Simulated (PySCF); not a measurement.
Ligands exchanged one at a time, Ge Cl-OCH3. Gas-phase values, no solvent. One relaxed conformer stands for each flexible species; it need not be the lowest. Strings in code marks are SMILES.

Calculation: M06-2X/def2-TZVP // PBE0-D3(BJ)/def2-SVP (PySCF 2.14.0). Delta-SCF ions had no search for a lower state. Excitations are Tamm–Dancoff values on a coarser integration grid. The basis has no diffuse functions, so Rydberg states are missing or too high.

| species | S1–T1 gap (TDA) (eV) | vertical ionisation energy (Delta-SCF) (eV) | S1 excitation (TDA) (eV) |
|---|---|---|---|
| 0 of 4 Cl replaced by OCH3 | – | 12.14 | 6.59 |
| 1 of 4 Cl replaced by OCH3 | ___ | 11.30 | 6.79 |
| 2 of 4 Cl replaced by OCH3 (`[Cl][Ge]([O]C)([Cl])[O]C` (C–O–Ge–Cl torsion 58°, Cl–Ge–O–C torsion 58°)) | 0.41 | 11.04 | 7.07 |
| 3 of 4 Cl replaced by OCH3 (`[O](C)[Ge]([O]C)([O]C)[Cl]`) | ___ | 10.86 | 7.41 |

Question: Fill in the missing entries.

Answer: 
- 1 of 4 Cl replaced by OCH3, S1–T1 gap (TDA) (eV): 0.38
- 3 of 4 Cl replaced by OCH3 (`[O](C)[Ge]([O]C)([O]C)[Cl]`), S1–T1 gap (TDA) (eV): 0.46
